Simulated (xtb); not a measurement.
xtb input (GFN2-xTB):

```bash
xtb mol.xyz --gfn 2 --sp --chrg -1 --uhf 0
```
mol.xyz:
```
3

O     -1.21346238    -0.49365401     0.06991401
S     -0.11286175     0.45810328    -0.01665189
F      1.27927632    -0.37560225    -0.03254241
```

Output:

```
           -------------------------------------------------
          |                Calculation Setup                |
           -------------------------------------------------

           -------------------------------------------------
          |                 G F N 2 - x T B                 |
           -------------------------------------------------

        Reference                      10.1021/acs.jctc.8b01176
      * Hamiltonian:
        H0-scaling (s, p, d)           1.850000    2.230000    2.230000
        zeta-weighting                 0.500000
      * Dispersion:
        s8                             2.700000
        a1                             0.520000
        a2                             5.000000
        s9                             5.000000
      * Repulsion:
        kExp                           1.500000    1.000000
        rExp                           1.000000
      * Coulomb:
        alpha                          2.000000
        third order                    shell-resolved
        anisotropic                    true
        a3                             3.000000
        a5                             4.000000
        cn-shift                       1.200000
        cn-exp                         4.000000
        max-rad                        5.000000

          ...................................................
          :                      SETUP                      :
          :.................................................:
          :  # basis functions                  18          :
          :  # atomic orbitals                  17          :
          :  # shells                            7          :
          :  # electrons                        20          :
          :  max. iterations                   250          :
          :  Hamiltonian                  GFN2-xTB          :
          :  restarted?                      false          :
          :  GBSA solvation                  false          :
          :  PC potential                    false          :
          :  electronic temp.          300.0000000     K    :
          :  accuracy                    1.0000000          :
          :  -> integral cutoff          0.2500000E+02      :
          :  -> integral neglect         0.1000000E-07      :
          :  -> SCF convergence          0.1000000E-05 Eh   :
          :  -> wf. convergence          0.1000000E-03 e    :
          :  Broyden damping             0.4000000          :
          :  net charge                         -1          :
          :  unpaired electrons                  0          :
          ...................................................

 iter      E             dE          RMSdq      gap      omega  full diag
   1    -12.2468618 -0.122469E+02  0.115E+01    3.55       0.0  T
   2    -12.2556214 -0.875964E-02  0.570E+00    3.14       1.0  T
   3    -12.2565002 -0.878779E-03  0.114E+00    2.88       1.0  T
   4    -12.2565551 -0.549218E-04  0.422E-01    2.87       1.0  T
   5    -12.2565635 -0.837210E-05  0.970E-02    2.87       1.0  T
   6    -12.2565646 -0.116348E-05  0.290E-02    2.88       2.0  T
   7    -12.2565647 -0.105316E-06  0.126E-02    2.87       4.6  T
   8    -12.2565649 -0.109531E-06  0.381E-03    2.88      15.1  T
   9    -12.2565649 -0.491944E-08  0.109E-03    2.88      52.8  T
  10    -12.2565649 -0.176398E-09  0.349E-04    2.88     165.3  T
  11    -12.2565649 -0.169825E-09  0.573E-05    2.88    1007.3  T

   *** convergence criteria satisfied after 11 iterations ***

         #    Occupation            Energy/Eh            Energy/eV
      -------------------------------------------------------------
         1        2.0000           -0.5866794             -15.9644
       ...           ...                  ...                  ...
         4        2.0000           -0.3096552              -8.4261
         5        2.0000           -0.2876685              -7.8279
         6        2.0000           -0.2869705              -7.8089
         7        2.0000           -0.2346155              -6.3842
         8        2.0000           -0.2308829              -6.2826
         9        2.0000           -0.1976275              -5.3777
        10        2.0000           -0.0778232              -2.1177 (HOMO)
        11                          0.0278418               0.7576 (LUMO)
        12                          0.1105391               3.0079
        13                          0.2485846               6.7643
        14                          0.3316726               9.0253
        15                          0.3426592               9.3242
       ...                                ...                  ...
        17                          1.1841850              32.2233
      -------------------------------------------------------------
                  HL-Gap            0.1056651 Eh            2.8753 eV
             Fermi-level           -0.0249907 Eh           -0.6800 eV

 SCC (total)                   0 d,  0 h,  0 min,  0.002 sec
 SCC setup                      ...        0 min,  0.000 sec (  3.733%)
 Dispersion                     ...        0 min,  0.000 sec (  0.928%)
 classical contributions        ...        0 min,  0.000 sec (  2.204%)
 integral evaluation            ...        0 min,  0.000 sec ( 15.181%)
 iterations                     ...        0 min,  0.001 sec ( 56.063%)
 molecular gradient             ...        0 min,  0.000 sec ( 16.595%)
 printout                       ...        0 min,  0.000 sec (  4.903%)

         :::::::::::::::::::::::::::::::::::::::::::::::::::::
         ::                     SUMMARY                     ::
         :::::::::::::::::::::::::::::::::::::::::::::::::::::
         :: total energy             -12.234153973421 Eh    ::
         :: gradient norm              0.123450806143 Eh/a0 ::
         :: HOMO-LUMO gap              2.875293136383 eV    ::
         ::.................................................::
         :: SCC energy               -12.256564857762 Eh    ::
         :: -> isotropic ES            0.180383237412 Eh    ::
         :: -> anisotropic ES         -0.013073673822 Eh    ::
         :: -> anisotropic XC         -0.000310680564 Eh    ::
         :: -> dispersion             -0.001193166414 Eh    ::
         :: repulsion energy           0.022410884341 Eh    ::
         :: add. restraining           0.000000000000 Eh    ::
         :: total charge              -1.000000000000 e     ::
         :::::::::::::::::::::::::::::::::::::::::::::::::::::

           -------------------------------------------------
          |                Property Printout                |
           -------------------------------------------------

    * Orbital Energies and Occupations

         #    Occupation            Energy/Eh            Energy/eV
      -------------------------------------------------------------
         1        2.0000           -0.5866794             -15.9644
         2        2.0000           -0.4755864             -12.9414
         3        2.0000           -0.3975494             -10.8179
         4        2.0000           -0.3096552              -8.4261
         5        2.0000           -0.2876685              -7.8279
         6        2.0000           -0.2869705              -7.8089
         7        2.0000           -0.2346155              -6.3842
         8        2.0000           -0.2308829              -6.2826
         9        2.0000           -0.1976275              -5.3777
        10        2.0000           -0.0778232              -2.1177 (HOMO)
        11                          0.0278418               0.7576 (LUMO)
        12                          0.1105391               3.0079
        13                          0.2485846               6.7643
Note: The following floating-point exceptions are signalling: IEEE_DENORMAL
normal termination of xtb
        14                          0.3316726               9.0253
        15                          0.3426592               9.3242
        16                          0.5833078              15.8726
        17                          1.1841850              32.2233
      -------------------------------------------------------------
                  HL-Gap            0.1056651 Eh            2.8753 eV
             Fermi-level           -0.0249907 Eh           -0.6800 eV

     #   Z          covCN         q      C6AA      α(0)
     1   8 O        0.860    -0.541    24.713     6.665
     2  16 S        1.647    -0.156   147.550    20.449
     3   9 F        0.787    -0.303    12.351     4.151

 Mol. C6AA /au·bohr⁶  :        417.250512
 Mol. C8AA /au·bohr⁸  :      14606.077104
 Mol. α(0) /au        :         31.265965

Wiberg/Mayer (AO) data.
largest (>0.10) Wiberg bond orders for each atom

 ---------------------------------------------------------------------------
     #   Z sym  total        # sym  WBO       # sym  WBO       # sym  WBO
 ---------------------------------------------------------------------------
     1   8 O    1.912 --     2 S    1.822
     2  16 S    2.800 --     1 O    1.822     3 F    0.977
     3   9 F    1.067 --     2 S    0.977
 ---------------------------------------------------------------------------

Topologies differ in total number of bonds
Writing topology from bond orders to xtbtopo.mol

molecular dipole:
                 x           y           z       tot (Debye)
 q only:        0.543       0.584      -0.048
   full:        0.534       0.149      -0.028       1.411
molecular quadrupole (traceless):
                xx          xy          yy          xz          yz          zz
 q only:       -4.245      -0.914       1.575       0.312       0.087       2.670
  q+dip:       -5.106      -0.800       0.878       0.401       0.186       4.227
   full:       -4.307      -1.203       1.142       0.347       0.141       3.165

           -------------------------------------------------
          | TOTAL ENERGY              -12.234153973421 Eh   |
          | GRADIENT NORM               0.123450806143 Eh/α |
          | HOMO-LUMO GAP               2.875293136383 eV   |
           -------------------------------------------------

------------------------------------------------------------------------
------------------------------------------------------------------------
 total:
 SCF:
```

This state (charge -1, singlet) is run at the relaxed geometry of the species with charge 0 and multiplicity 2.
